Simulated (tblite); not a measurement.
Compound: C₆H₉N₂O (charge +1).
Bonds: C1–N2, N2–C3 (aromatic), C3–C4 (aromatic), C4–N5 (aromatic), N5–C6 (aromatic), C6–C7 (aromatic), C7–C8, C8–O9, N2–C7 (aromatic). Hydrogens: H10, H11, H12 on C1; H13 on C3; H14 on C4; H15 on C6; H16, H17 on C8; H18 on O9.
Bond orders are those of one Lewis drawing.

Computed with GFN2-xTB (tblite), gas phase: Langevin dynamics at 600 K from the optimised GFN2-xTB geometry, time step 0.5 fs, friction 0.01 fs⁻¹, 2000 steps. The instantaneous temperature is 2·E(kin)/(3Nk) with all 3N coordinates.

```json
{"t (fs)": "0", "T (K)": "509", "E(pot) above start (eV)": "0.000", "C1–N2 (Å)": "1.441", "N2–C3 (Å)": "1.339", "C3–C4 (Å)": "1.386", "C4–N5 (Å)": "1.320", "N5–C6 (Å)": "1.314", "C1–H10 (Å)": "1.092", "C6–C7–C8–O9 (°)": "-124"}
{"t (fs)": "50", "T (K)": "548", "E(pot) above start (eV)": "0.925", "C1–N2 (Å)": "1.362", "N2–C3 (Å)": "1.331", "C3–C4 (Å)": "1.398", "C4–N5 (Å)": "1.259", "N5–C6 (Å)": "1.290", "C1–H10 (Å)": "1.103", "C6–C7–C8–O9 (°)": "-132"}
{"t (fs)": "100", "T (K)": "448", "E(pot) above start (eV)": "1.180", "C1–N2 (Å)": "1.429", "N2–C3 (Å)": "1.344", "C3–C4 (Å)": "1.384", "C4–N5 (Å)": "1.345", "N5–C6 (Å)": "1.302", "C1–H10 (Å)": "1.121", "C6–C7–C8–O9 (°)": "-121"}
{"t (fs)": "150", "T (K)": "487", "E(pot) above start (eV)": "0.929", "C1–N2 (Å)": "1.431", "N2–C3 (Å)": "1.323", "C3–C4 (Å)": "1.399", "C4–N5 (Å)": "1.316", "N5–C6 (Å)": "1.360", "C1–H10 (Å)": "1.099", "C6–C7–C8–O9 (°)": "-123"}
{"t (fs)": "200", "T (K)": "657", "E(pot) above start (eV)": "1.065", "C1–N2 (Å)": "1.432", "N2–C3 (Å)": "1.289", "C3–C4 (Å)": "1.378", "C4–N5 (Å)": "1.283", "N5–C6 (Å)": "1.339", "C1–H10 (Å)": "1.017", "C6–C7–C8–O9 (°)": "-129"}
{"t (fs)": "250", "T (K)": "414", "E(pot) above start (eV)": "1.122", "C1–N2 (Å)": "1.510", "N2–C3 (Å)": "1.394", "C3–C4 (Å)": "1.355", "C4–N5 (Å)": "1.338", "N5–C6 (Å)": "1.339", "C1–H10 (Å)": "1.156", "C6–C7–C8–O9 (°)": "-132"}
{"t (fs)": "300", "T (K)": "637", "E(pot) above start (eV)": "1.032", "C1–N2 (Å)": "1.514", "N2–C3 (Å)": "1.323", "C3–C4 (Å)": "1.384", "C4–N5 (Å)": "1.319", "N5–C6 (Å)": "1.363", "C1–H10 (Å)": "1.041", "C6–C7–C8–O9 (°)": "-132"}
{"t (fs)": "350", "T (K)": "528", "E(pot) above start (eV)": "1.453", "C1–N2 (Å)": "1.436", "N2–C3 (Å)": "1.291", "C3–C4 (Å)": "1.386", "C4–N5 (Å)": "1.313", "N5–C6 (Å)": "1.309", "C1–H10 (Å)": "1.199", "C6–C7–C8–O9 (°)": "-134"}
{"t (fs)": "400", "T (K)": "509", "E(pot) above start (eV)": "1.414", "C1–N2 (Å)": "1.436", "N2–C3 (Å)": "1.316", "C3–C4 (Å)": "1.426", "C4–N5 (Å)": "1.347", "N5–C6 (Å)": "1.350", "C1–H10 (Å)": "1.046", "C6–C7–C8–O9 (°)": "-158"}
{"t (fs)": "450", "T (K)": "469", "E(pot) above start (eV)": "1.200", "C1–N2 (Å)": "1.476", "N2–C3 (Å)": "1.333", "C3–C4 (Å)": "1.391", "C4–N5 (Å)": "1.294", "N5–C6 (Å)": "1.372", "C1–H10 (Å)": "1.167", "C6–C7–C8–O9 (°)": "-160"}
{"t (fs)": "500", "T (K)": "736", "E(pot) above start (eV)": "1.214", "C1–N2 (Å)": "1.519", "N2–C3 (Å)": "1.336", "C3–C4 (Å)": "1.366", "C4–N5 (Å)": "1.382", "N5–C6 (Å)": "1.342", "C1–H10 (Å)": "1.050", "C6–C7–C8–O9 (°)": "-159"}
{"t (fs)": "550", "T (K)": "564", "E(pot) above start (eV)": "1.530", "C1–N2 (Å)": "1.462", "N2–C3 (Å)": "1.307", "C3–C4 (Å)": "1.450", "C4–N5 (Å)": "1.291", "N5–C6 (Å)": "1.370", "C1–H10 (Å)": "1.099", "C6–C7–C8–O9 (°)": "-157"}
{"t (fs)": "600", "T (K)": "528", "E(pot) above start (eV)": "1.228", "C1–N2 (Å)": "1.442", "N2–C3 (Å)": "1.287", "C3–C4 (Å)": "1.368", "C4–N5 (Å)": "1.269", "N5–C6 (Å)": "1.285", "C1–H10 (Å)": "1.082", "C6–C7–C8–O9 (°)": "-174"}
{"t (fs)": "650", "T (K)": "526", "E(pot) above start (eV)": "1.535", "C1–N2 (Å)": "1.470", "N2–C3 (Å)": "1.369", "C3–C4 (Å)": "1.317", "C4–N5 (Å)": "1.339", "N5–C6 (Å)": "1.279", "C1–H10 (Å)": "1.165", "C6–C7–C8–O9 (°)": "173"}
{"t (fs)": "700", "T (K)": "594", "E(pot) above start (eV)": "1.572", "C1–N2 (Å)": "1.445", "N2–C3 (Å)": "1.365", "C3–C4 (Å)": "1.293", "C4–N5 (Å)": "1.327", "N5–C6 (Å)": "1.303", "C1–H10 (Å)": "1.032", "C6–C7–C8–O9 (°)": "-166"}
{"t (fs)": "750", "T (K)": "637", "E(pot) above start (eV)": "0.928", "C1–N2 (Å)": "1.403", "N2–C3 (Å)": "1.344", "C3–C4 (Å)": "1.436", "C4–N5 (Å)": "1.324", "N5–C6 (Å)": "1.292", "C1–H10 (Å)": "1.146", "C6–C7–C8–O9 (°)": "-146"}
{"t (fs)": "800", "T (K)": "649", "E(pot) above start (eV)": "0.735", "C1–N2 (Å)": "1.410", "N2–C3 (Å)": "1.295", "C3–C4 (Å)": "1.458", "C4–N5 (Å)": "1.304", "N5–C6 (Å)": "1.325", "C1–H10 (Å)": "1.110", "C6–C7–C8–O9 (°)": "-140"}
{"t (fs)": "850", "T (K)": "494", "E(pot) above start (eV)": "0.925", "C1–N2 (Å)": "1.419", "N2–C3 (Å)": "1.335", "C3–C4 (Å)": "1.367", "C4–N5 (Å)": "1.330", "N5–C6 (Å)": "1.299", "C1–H10 (Å)": "1.050", "C6–C7–C8–O9 (°)": "-118"}
{"t (fs)": "900", "T (K)": "418", "E(pot) above start (eV)": "1.409", "C1–N2 (Å)": "1.467", "N2–C3 (Å)": "1.352", "C3–C4 (Å)": "1.420", "C4–N5 (Å)": "1.381", "N5–C6 (Å)": "1.300", "C1–H10 (Å)": "1.186", "C6–C7–C8–O9 (°)": "-125"}
{"t (fs)": "950", "T (K)": "510", "E(pot) above start (eV)": "1.167", "C1–N2 (Å)": "1.474", "N2–C3 (Å)": "1.335", "C3–C4 (Å)": "1.355", "C4–N5 (Å)": "1.301", "N5–C6 (Å)": "1.323", "C1–H10 (Å)": "1.060", "C6–C7–C8–O9 (°)": "-146"}
{"t (fs)": "1000", "T (K)": "516", "E(pot) above start (eV)": "0.935", "C1–N2 (Å)": "1.477", "N2–C3 (Å)": "1.361", "C3–C4 (Å)": "1.378", "C4–N5 (Å)": "1.314", "N5–C6 (Å)": "1.324", "C1–H10 (Å)": "1.114", "C6–C7–C8–O9 (°)": "-165"}
```

Task: From 500 fs on, how do temperature and potential energy compare with equipartition?

Result: The mean temperature of these 11 frames is 561 K against the target 600 K, and the mean potential energy 1.20 eV against 48 × kT/2 = 1.24 eV for 48 classical harmonic modes. For 18 atoms in a canonical ensemble the temperature itself scatters by T·√(2/(3N)) = 115 K; here its standard deviation is 84 K. The whole run lasts only 10 friction times of 100 fs, so these averages carry a wide statistical error.

Task: What are the kinetic and total energies of the listed frame with the highest potential energy?

Result: The one at 700 fs, 1.572 eV above the start. Its kinetic energy is 3NkT/2 = 1.383 eV at 594 K, so the sum is 2.95 eV; over the listed frames the sum runs from 1.18 to 2.95 eV, since the thermostat adds and removes energy.

Task: How much do the listed bonds fluctuate from 500 fs on?

Result: 
```csv
bond,at the start (Å),mean (Å),standard deviation (Å)
C1–N2,1.441,1.454,0.033
N2–C3,1.339,1.335,0.027
C3–C4,1.386,1.382,0.051
C4–N5,1.320,1.324,0.033
N5–C6,1.314,1.313,0.026
C1–H10,1.092,1.099,0.048
```

The motion is classical and holds no zero-point motion.

What follows is the cost of the whole dynamics run. Time: 13 s of wall time; peak memory 0.18 GiB. Hardware: Arm Neoverse V1, one thread, on a shared host.
